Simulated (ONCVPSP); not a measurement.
**Cutoff test, samarium (Sm), ONCV**

- Element: samarium (Sm)
- Generator: ONCVPSP 4.0.1
- Type: optimised norm-conserving Vanderbilt (ONCV)
- Functional: LDA (Perdew-Zunger)
- Relativity: fully relativistic
- Frozen core: [Kr] 4d10
- Valence charge: 16
- Reference configuration: 4f6 5s2 5p6 6s2
- Partial waves: 5s+6s: rc 2.25 bohr, ncon 3, nbas 7, qcut 4 1/bohr, 2 projectors; 5p: rc 2.60 bohr, ncon 4, nbas 8, qcut 5.1 1/bohr, 2 projectors, debl 2.9 Ha; d scattering state at 0.14 Ha: rc 2.45 bohr, ncon 4, nbas 8, qcut 3.5 1/bohr, 1 projector; 4f: rc 1.15 bohr, ncon 4, nbas 9, qcut 14.7 1/bohr, 2 projectors, debl 2.5 Ha
- Local potential: polynomial inside 1.00 bohr (lpopt 5, dvloc0 0 Ha)
- Core correction: Teter function, fcfact 2.25, rcfact 1.35

Open shells are filled in proportion to 2j + 1.

In the d channel the program set the typed energies aside and used 0.050 Ha (j = l + 1/2; the other j can differ).

**Question.** For each optimised wave give the share of its norm inside rc, the residual kinetic energy above qcut (Ha) and the cutoffs (Ha) for errors of 10, 1, 0.1 and 0.01 mHa per electron.

**Answer.**

```tsv
wave	norm inside rc	residual KE	10 mHa	1 mHa	0.1 mHa	0.01 mHa
5s	0.948	9.7e-05	2.5	5.2	8.0	32.4
6s	0.057	1.2e-04	2.1	5.2	8.4	29.8
5p j=3/2	0.921	1.4e-07	4.7	6.2	7.3	8.7
p projector 2 j=3/2	0.167	2.7e-05	5.0	6.0	10.9	21.7
5p j=1/2	0.945	1.4e-08	5.4	7.2	8.8	10.1
p projector 2 j=1/2	0.172	1.8e-05	5.5	7.0	9.2	17.3
d projector 1 j=5/2	0.065	3.3e-04	3.2	5.2	8.7	33.6
d projector 1 j=3/2	0.381	1.9e-03	4.7	7.1	30.7	38.8
4f j=7/2	0.697	7.1e-05	80.8	92.5	104.2	not reached
f projector 2 j=7/2	0.057	1.8e-05	75.9	90.3	100.6	121.8
4f j=5/2	0.708	5.0e-05	80.8	92.4	102.9	not reached
f projector 2 j=5/2	0.057	1.8e-05	76.0	90.4	100.7	122.3
```

The occupied waves need 92 Ha and 104 Ha for 1 and 0.1 mHa. Note: ghosts flagged at negative energy: s at -142.2 eV; GHOST(+) flagged for p3/2 at 42.8 eV, p1/2 at 61.2 eV. A true bound ghost makes a file unfit for plane-wave use. Tests left out (the all-electron energies of this program are off by 10 to 40 meV for near-neutral 4f atoms).

Run time: the ONCVPSP run behind this took 12 s of wall time on one thread (processor not recorded).
